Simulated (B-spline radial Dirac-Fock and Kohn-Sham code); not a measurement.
# Subshell cross sections of Sg⁴⁺, photon energy 1000 eV

System: the Sg⁴⁺ ion, configuration [Rn] 5f14 6d2 (predicted ground configuration).

Input file task.json (cfg lists n, l and occupation; rrms is the nuclear radius in fm):

```json
{"items": [{
  "Z": 106,
  "q": 4,
  "cfg": [[1, 0, 2], [2, 0, 2], [2, 1, 6], [3, 0, 2], [3, 1, 6], [3, 2, 10], [4, 0, 2], [4, 1, 6], [4, 2, 10], [4, 3, 14], [5, 0, 2], [5, 1, 6], [5, 2, 10], [5, 3, 14], [6, 0, 2], [6, 1, 6], [6, 2, 2]],
  "A": 269,
  "rrms": 5.9666,
  "do": ["binding", "quiet", "photo", "scan"],
  "hv": [60, 107.0, 206.0, 303.0, 400, 1000, 1330.0, 2380.0, 5414.7, 17479.3, 18200.0, 30000, 40000, 45700.0, 61100.0, 150000]
}]}
```

Launch: `python xray_run.py task.json out`

The computed values come from a radial finite-basis atomic code: Dirac-Hartree-Slater photoionisation with all multipoles and Dirac-Fock thresholds. The asymmetry parameter β is from the dipole term alone. Kinetic energies are from the vacuum level. Open shells are spread statistically over j, without multiplet splitting.

```
subshell  electrons  binding (eV)  kinetic (eV)  σ (kb)      β
   4f5/2          6         837.2         162.8    1400   0.46
   4f7/2          8         811.9         188.1    1850   0.40
      5s          2         651.4         348.6    19.8   0.34
   5p1/2          2         553.5         446.5    12.9  -0.02
   5p3/2          4         411.4         588.6    80.5   0.42
   5d3/2          4         267.4         732.6    77.0   0.18
   5d5/2          6         246.4         753.6     127   0.78
   5f5/2          6         79.75         920.3     145   0.78
   5f7/2          8         76.13         923.9     188   0.84
      6s          2         143.3         856.7    5.40   0.73
   6p1/2          2         108.9         891.1    3.11   0.26
   6p3/2          4         81.75         918.2    15.3   0.71
   6d3/2        0.8         45.79         954.2    1.93   0.41
   6d5/2        1.2         44.13         955.9    3.03   0.97
```

Branching ratios of the spin-orbit partners (statistical value in brackets): 4f 1.32 (1.33), 5p 6.24 (2.00), 5d 1.64 (1.50), 5f 1.29 (1.33), 6p 4.92 (2.00), 6d 1.57 (1.50).
